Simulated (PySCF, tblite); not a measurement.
Isomers of C3H6F3NSi. Method: GFN2-xTB as coded in tblite; computed harmonic values from a numerical Hessian at the method's own geometry, unscaled. Errors from tens to a few hundred cm⁻¹ against measured bands are possible. Modes of hydrogen on silicon can be 10 to 20 % off. One conformer each.

Electronic energies: PBE0-D3(BJ)/def2-SVP at its own geometries (PySCF, gas phase).

| SMILES | electronic energy, lowest = 0 (kJ/mol) |
| --- | --- |
| C=N[Si@@H](C)C(F)(F)F | 35.2 |
| FC(F)=C(F)CN[SiH3] | 146.5 |
| C=C([SiH2]N)C(F)(F)F | 0.0 |

Task: How do GFN2-xTB zero-point energies change the relative energies?

Result: 
```json
{"SMILES": "C=C([SiH2]N)C(F)(F)F", "ZPE (kJ/mol)": "228.5", "of it from modes above 1550 cm⁻¹": "116.1", "electronic (kJ/mol)": "0.0", "with ZPE, lowest = 0 (kJ/mol)": "0.0", "lowest mode (cm⁻¹)": "34", "rings": "0"}
{"SMILES": "C=N[Si@@H](C)C(F)(F)F", "ZPE (kJ/mol)": "229.9", "of it from modes above 1550 cm⁻¹": "113.9", "electronic (kJ/mol)": "35.2", "with ZPE, lowest = 0 (kJ/mol)": "36.6", "lowest mode (cm⁻¹)": "25", "rings": "0"}
{"SMILES": "FC(F)=C(F)CN[SiH3]", "ZPE (kJ/mol)": "225.7", "of it from modes above 1550 cm⁻¹": "107.3", "electronic (kJ/mol)": "146.5", "with ZPE, lowest = 0 (kJ/mol)": "143.8", "lowest mode (cm⁻¹)": "25", "rings": "0"}
```

The zero-point energies span 4.2 kJ/mol, from `FC(F)=C(F)CN[SiH3]` to `C=N[Si@@H](C)C(F)(F)F`. The order is unchanged.

Task: And how do the electronic energies of GFN2-xTB itself compare?

Result: `C=C([SiH2]N)C(F)(F)F` 0.0; `C=N[Si@@H](C)C(F)(F)F` 38.7; `FC(F)=C(F)CN[SiH3]` 22.1 kJ/mol, lowest = 0. Against the energies above, taken from the same isomer `C=C([SiH2]N)C(F)(F)F`, the largest difference is 124.4 kJ/mol. The two levels were optimised apart and needn't hold the same conformer.

Wall-clock times with 14 atoms in the input: PBE0-D3(BJ)/def2-SVP geometry optimisation in PySCF (3 runs), 1.9 to 3.6 min each. They ran on one thread of Arm Neoverse N1 or Intel Xeon Platinum 8259CL. Each time covers all that its run computed. The hosts were shared with other jobs.
